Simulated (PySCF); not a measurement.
Geometry:
```
atom   x (Å)   y (Å)   z (Å)
 Ag1  -0.193  -0.751   1.036
  C2  -0.433  -1.022   2.961
  O3  -0.569  -1.136   4.076
  O4   0.041  -0.555  -0.894
  C5   0.241   0.604  -1.615
  H6  -0.575   1.352  -1.505
  H7   0.302   0.373  -2.698
  H8   1.186   1.134  -1.360
```

PySCF 2.14 calculation with NMR shieldings at B3LYP/pcSseg-1 (def2-TZVP on Ag)/GIAO and geometry from PBE0-D3(BJ)/def2-SVP; averaged over atoms made equivalent by symmetry, fast rotation or ring inversion, no solvent model, scalar relativity only through the core potential, one conformer.

References, each an isolated molecule treated in the same way: TMS for 13C, 1H; 17O vs H2O.

```
   atoms  nucleus  count  δ (ppm)
      C2      13C      1    172.4
      O4      17O      1        ?
H6/H7/H8       1H      3        ?
      O3      17O      1    385.1
      C5      13C      1     64.6
```

**Question.** Estimate the values marked ?.

**Answer.** 
- H6/H7/H8: 4.35 ppm, hydrogen on a carbon bonded to O
- O4: 86.8 ppm, oxygen bonded to C, Ag

Ag is described by an effective core potential, so it has no shielding of its own here; spin–orbit effects on the atoms bonded to it, which can be large, are absent, and the values of these neighbours are rough. Shifts are as computed, not scaled to solution data. Of 1211 compounds with measured shifts, 218 miss one by over three times the rms of a fit or turn the order of signals round; such compounds aren't used in these exercises. Unscaled 17O shifts of doubly bonded oxygen tend to come out too high, by tens of ppm or more. Experimental scales use liquid or dissolved standards, which lie at an offset from isolated H2O (liquid H2O: subtract about 36 ppm).

The B3LYP/pcSseg-1 Ag:def2-TZVP NMR shielding run behind this (8 atoms in its input) took 6.2 s of wall time on one thread (processor not recorded).
